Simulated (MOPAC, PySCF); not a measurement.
[Cd(Cl)(N(CH3)2)], neutral singlet in the gas phase. 

Cartesian coordinates (Å):
```xyz
11

Cd    -0.2447    -0.1168     0.3822
Cl     1.0647     1.4913     1.3473
N     -1.5073    -1.5366    -0.2775
C     -1.0020    -2.8795    -0.4621
C     -2.4853    -1.1794    -1.2818
H     -1.8384    -3.6073    -0.4037
H     -0.5015    -3.0540    -1.4419
H     -0.2863    -3.1506     0.3316
H     -2.1062    -1.2147    -2.3288
H     -3.3446    -1.8809    -1.2362
H     -2.8884    -0.1683    -1.1065
```
Charge 0, spin multiplicity 1.

All levels are single points at this geometry (r2SCAN-D4/def2-SVP); Pople sets use spherical d functions. Orbital energies aren't observables, and empty levels follow the basis.

PBE/6-31G* (LANL2DZ on Cd) in PySCF gives gap (eV) = 2.37.

Estimate the gap (eV) from each of these levels: B3LYP-D3(BJ)/def2-TZVP in PySCF; PBE-D3(BJ)/def2-TZVP in PySCF; TPSSh-D3(BJ)/def2-TZVP in PySCF; B3LYP/6-311+G** (LANL2DZ on Cd) in PySCF; B3LYP/6-31G* (LANL2DZ on Cd) in PySCF; B3LYP/LANL2DZ in PySCF; BP86/6-31G* (LANL2DZ on Cd) in PySCF; M06-2X/6-31G* (LANL2DZ on Cd) in PySCF; HF/6-31G* (LANL2DZ on Cd) in PySCF; PM3 in MOPAC; PM6 in MOPAC; PM7 in MOPAC.


```tsv
level	gap (eV)
B3LYP-D3(BJ)/def2-TZVP in PySCF	4.22
PBE-D3(BJ)/def2-TZVP in PySCF	2.64
TPSSh-D3(BJ)/def2-TZVP in PySCF	3.68
B3LYP/6-311+G** (LANL2DZ on Cd) in PySCF	3.95
B3LYP/6-31G* (LANL2DZ on Cd) in PySCF	3.95
B3LYP/LANL2DZ in PySCF	3.84
BP86/6-31G* (LANL2DZ on Cd) in PySCF	2.38
M06-2X/6-31G* (LANL2DZ on Cd) in PySCF	6.43
HF/6-31G* (LANL2DZ on Cd) in PySCF	10.65
PM3 in MOPAC	8.18
PM6 in MOPAC	7.09
PM7 in MOPAC	7.71
```
